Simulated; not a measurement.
Q: Predict a relaxed structure of (MeAlAsH)4 cubane (C4H16Al4As4), charge 0, singlet, at PBE-D4/def2-SVP.

A: 
```xyz
28

Al   -0.269    2.216    0.008
C    -0.508    4.166    0.016
As   -1.137    0.597   -1.731
Al    1.088   -0.603   -1.846
C     2.048   -1.150   -3.470
As    1.929    0.964   -0.046
Al    1.175   -0.606    1.790
C     2.209   -1.157    3.366
As   -1.053    0.594    1.785
Al   -1.995   -0.986    0.047
C    -3.749   -1.869    0.088
As    0.260   -2.131   -0.009
H    -0.063    4.625   -0.892
H    -1.585    4.434    0.041
H    -0.022    4.623    0.903
H    -1.943    1.017   -2.951
H     2.296   -0.274   -4.104
H     2.997   -1.666   -3.214
H     1.433   -1.848   -4.077
H     3.289    1.643   -0.081
H     2.485   -0.282    3.991
H     1.624   -1.857    3.998
H     3.146   -1.670    3.066
H    -1.791    1.010    3.048
H    -3.890   -2.511   -0.806
H    -3.848   -2.511    0.988
H    -4.572   -1.125    0.107
H     0.446   -3.640   -0.015
```
Point group Td (tolerance 0.1 Å). This is one stationary point.

Cost: the PBE-D4/def2-SVP relaxation behind this (28 atoms in its input) took 14 s on 4 threads of AMD EPYC 9B45. Launch command: `dft run in.yaml --threads 4 --pin off --events-out ev --progress --plain --max-ram 6963MiB`. The host was shared with other jobs. The program was a development build.
